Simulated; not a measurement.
A nudged elastic band was laid between two geometries of AlH6NOSi (10 atoms, charge 0, multiplicity 1).

The calculation used RKS B3LYP-D4/def2-SVP.

```
movable images  : 5
climbing image  : yes
spring          : 5.0 eV/Å²
optimiser       : quadratic models (default)
start path      : through a guess of the saddle point
force threshold : 0.05 eV/Å
iteration limit : 60
end points      : relaxed
```

Initial state:

```xyz
10
Properties=species:S:1:pos:R:3
Al -0.529 0.373 0.223
Si 1.562 -0.895 0.074
N -1.532 0.597 -1.218
H -1.311 0.252 -2.146
O -1.140 1.071 1.657
H 1.355 -2.344 0.390
H 2.147 -0.827 -1.303
H 2.602 -0.389 1.026
H -2.419 1.092 -1.231
H -0.736 1.069 2.528
```

Final state:

```xyz
10
Properties=species:S:1:pos:R:3
Al -1.239 0.688 0.002
Si 1.567 -0.900 -0.182
N -2.489 1.343 -0.874
H 0.324 -0.282 -0.828
O -0.473 0.361 1.492
H 1.144 -2.003 0.713
H 2.340 -1.429 -1.340
H 2.326 0.170 0.508
H -2.731 1.415 -1.856
H -0.769 0.636 2.365
```

Q: Which bonds break or form, and what moves?

A: Bonds broken: Al1–Si2, N3–H4. Bonds formed: Si2–H4. AlH6NOSi becomes AlH2NO + H4Si.

Q: What energy profile does the band end with?

A: The run converged. The highest image is number 3 of 0 to 6, 3.44 eV above the first end and 0.56 eV above the last; the last end lies 2.88 eV above the first. Neighbouring images differ by up to 2.6 eV, so the band resolves the path poorly. A vibrational analysis at the climbing image gives one clearly imaginary mode, 835i cm⁻¹: a first-order saddle point. The orbitals stay closed-shell, which can raise the energy where a bond breaks towards radicals; this wasn't checked here.

```json
{"image": "0", "path coordinate (Å)": "0.00", "energy (eV)": "0.00", "Al1–Si2 (Å)": "2.45", "N3–H4 (Å)": "1.02", "Si2–H4 (Å)": "3.81"}
{"image": "1", "path coordinate (Å)": "0.98", "energy (eV)": "0.07", "Al1–Si2 (Å)": "2.43", "N3–H4 (Å)": "1.02", "Si2–H4 (Å)": "3.34"}
{"image": "2", "path coordinate (Å)": "1.96", "energy (eV)": "0.83", "Al1–Si2 (Å)": "2.45", "N3–H4 (Å)": "1.04", "Si2–H4 (Å)": "2.55"}
{"image": "3", "path coordinate (Å)": "2.94", "energy (eV)": "3.44", "Al1–Si2 (Å)": "2.78", "N3–H4 (Å)": "1.64", "Si2–H4 (Å)": "1.68"}
{"image": "4", "path coordinate (Å)": "3.79", "energy (eV)": "3.03", "Al1–Si2 (Å)": "3.18", "N3–H4 (Å)": "2.27", "Si2–H4 (Å)": "1.51"}
{"image": "5", "path coordinate (Å)": "4.64", "energy (eV)": "2.94", "Al1–Si2 (Å)": "3.20", "N3–H4 (Å)": "2.71", "Si2–H4 (Å)": "1.52"}
{"image": "6", "path coordinate (Å)": "5.49", "energy (eV)": "2.88", "Al1–Si2 (Å)": "3.23", "N3–H4 (Å)": "3.25", "Si2–H4 (Å)": "1.53"}
```

Q: What is the geometry of the highest image?

A: 
```xyz
10
Properties=species:S:1:pos:R:3:forces:R:3
Al -1.111 0.563 0.330 0.00 0.00 0.00
Si 1.249 -0.779 -0.256 0.00 0.00 0.00
N -1.486 0.703 -1.303 0.00 0.00 0.00
H -0.083 -0.100 -1.017 0.00 0.00 0.00
O -1.044 0.577 2.017 0.00 0.00 0.00
H 1.001 -2.011 0.548 0.00 0.00 0.00
H 1.972 -1.150 -1.507 0.00 0.00 0.00
H 2.117 0.147 0.533 0.00 0.00 0.00
H -2.174 1.040 -1.970 0.00 0.00 0.00
H -0.441 1.010 2.626 0.00 0.01 0.00
```

Run time: 5.5 min on 2 threads of Arm Neoverse V1, on a shared host, peak memory 0.19 GiB.
